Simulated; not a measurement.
Consider the substitution at a C–Si bond: `[OH][GeH2][CH2][SiH3]` + NH₃ → `N[CH2][GeH2][OH]` + SiH₄.

Program: an electronic-structure code. Geometries: PBE0-D4/def2-TZVP. ΔE: electronic, gas phase. CBS: MP2 limit from def2 TZ/QZ plus the TZ coupled-cluster correction, frozen cores. This one scheme is used for every species. Functionals use def2-TZVPP. For Ge outer-core shells are correlated without core-valence functions, which leaves a few kJ/mol of doubt a bond. Scalar relativity is left out up to krypton. One conformer a species, not always the lowest.

Is it downhill or uphill in electronic energy at CCSD(T)/CBS, and by how much? (Estimate.)

Computed: Uphill: ΔE = +98.6 kJ/mol.

What do these levels give: PBE-D4, MP2/def2-TZVPP, SCS-MP2/def2-TZVPP, MP2/def2-QZVPP, SCS-MP2/def2-QZVPP, HF/CBS(def2)? (Best estimate.)

The program gave: PBE-D4 92.6, MP2/def2-TZVPP 101.5, SCS-MP2/def2-TZVPP 94.4, MP2/def2-QZVPP 103.5, SCS-MP2/def2-QZVPP 96.4, HF/CBS(def2) 83.0 kJ/mol.

Largest T1 diagnostic among the species: 0.011.

In def2-TZVPP, CCSD(T) changes the Hartree–Fock value by +12.8 kJ/mol (the triples alone add +1.9 kJ/mol) and MP2 changes it by +18.9 kJ/mol. The D4 term adds +5.7 kJ/mol with B3LYP and +3.3 kJ/mol with PBE0; it sums over pairs of atoms, weighted by their polarisabilities, and B3LYP, whose exchange is more repulsive, gets the larger term.

B3LYP here is the variant with VWN-RPA as its local correlation; programs differ in this.

Wall-clock times of runs on species here (4 to 12 atoms): PBE0-D4/def2-TZVPP single point (4 runs), 0.45 to 3.2 s each; CCSD(T)/def2-TZVPP single point (4 runs), 1 s to 3.6 min each. They ran on 2 to 4 threads of various AMD EPYC and Arm Neoverse processors (where recorded). Some hosts were shared, so the times are rough. The program was a development build.
